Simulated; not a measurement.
The oxygen ion O2+, configuration [He] 2s2 3d2 (not the ground configuration). All-electron calculation, scalar-relativistic Kohn-Sham, exchange-only LDA, spin-polarised, spherical densities, finite nucleus; open shells are filled with parallel spins first; Fermi nuclear charge, rms radius 2.6991 fm. Program: a radial shooting solver on a logarithmic mesh with Libxc functionals.

Local quantities along the radius. ELF = 1/(1 + alpha^2) is the electron localisation function; alpha = (tau - tau_W)/tau_unif compares the Pauli kinetic energy density with that of the uniform gas (summed over spins); s = |grad rho|/(2 (3 pi^2)^(1/3) rho^(4/3)) is the reduced gradient; -r V(r) is the screened charge that the Kohn-Sham potential of spin up presents (atomic units); 4 pi r^2 rho is in e/bohr. tau is taken from the large components.

| r (bohr) | ELF | alpha | s | -r V(r) | 4 pi r^2 rho |
|---|---|---|---|---|---|
| 0.01006 | 1.000 | 5.555e-06 | 0.4068 | 7.872 | 0.3471 |
| 0.01269 | 1.000 | 9.094e-06 | 0.4107 | 7.837 | 0.5289 |
| 0.016 | 1.000 | 0.00001514 | 0.4166 | 7.794 | 0.7972 |
| 0.02034 | 1.000 | 0.00002620 | 0.4250 | 7.737 | 1.201 |
| 0.02565 | 1.000 | 0.00004557 | 0.4360 | 7.667 | 1.753 |
| 0.03235 | 1.000 | 0.00008155 | 0.4508 | 7.580 | 2.504 |
| 0.04113 | 1.000 | 0.0001545 | 0.4711 | 7.466 | 3.516 |
| 0.05186 | 1.000 | 0.0002993 | 0.4975 | 7.331 | 4.710 |
| 0.06541 | 1.000 | 0.0006125 | 0.5331 | 7.168 | 6.037 |
| 0.08315 | 1.000 | 0.001381 | 0.5837 | 6.969 | 7.361 |
| 0.1049 | 1.000 | 0.003312 | 0.6527 | 6.748 | 8.300 |
| 0.1322 | 1.000 | 0.008878 | 0.7518 | 6.502 | 8.566 |
| 0.1681 | 0.999 | 0.02861 | 0.9046 | 6.227 | 7.869 |
| 0.212 | 0.989 | 0.1063 | 1.128 | 5.943 | 6.292 |
| 0.2674 | 0.813 | 0.4800 | 1.444 | 5.640 | 4.274 |
| 0.3399 | 0.148 | 2.401 | 1.690 | 5.304 | 2.500 |
| 0.4286 | 0.032 | 5.461 | 1.122 | 4.978 | 1.706 |
| 0.5406 | 0.150 | 2.384 | 0.3677 | 4.681 | 1.842 |
| 0.6872 | 0.801 | 0.4977 | 0.4202 | 4.376 | 2.332 |
| 0.8667 | 0.887 | 0.3571 | 0.6986 | 4.062 | 2.428 |
| 1.093 | 0.603 | 0.8108 | 0.9952 | 3.742 | 1.960 |
| 1.389 | 0.187 | 2.085 | 1.154 | 3.438 | 1.309 |
| 1.752 | 0.104 | 2.943 | 0.9240 | 3.200 | 0.9478 |
| 2.21 | 0.132 | 2.561 | 0.7578 | 3.013 | 0.8285 |
| 2.809 | 0.154 | 2.340 | 1.004 | 2.843 | 0.6827 |
| 3.543 | 0.119 | 2.717 | 1.598 | 2.680 | 0.4240 |
| 4.468 | 0.053 | 4.213 | 2.822 | 2.509 | 0.1737 |
| 5.68 | 0.011 | 9.627 | 5.886 | 2.327 | 0.03956 |
| 7.163 | 0.001 | 33.32 | 14.53 | 2.175 | 0.004872 |
| 9.033 | 0.000 | 196.3 | 45.88 | 2.072 | 0.0002700 |

On this mesh the ELF has minima near r = 0.43, 1.8 bohr, which separate the shells, and maxima near 0.77 (0.90), 2.8 (0.15).

Cost: the calculation behind this took 0.05 s (wall time) on one thread (processor not recorded).
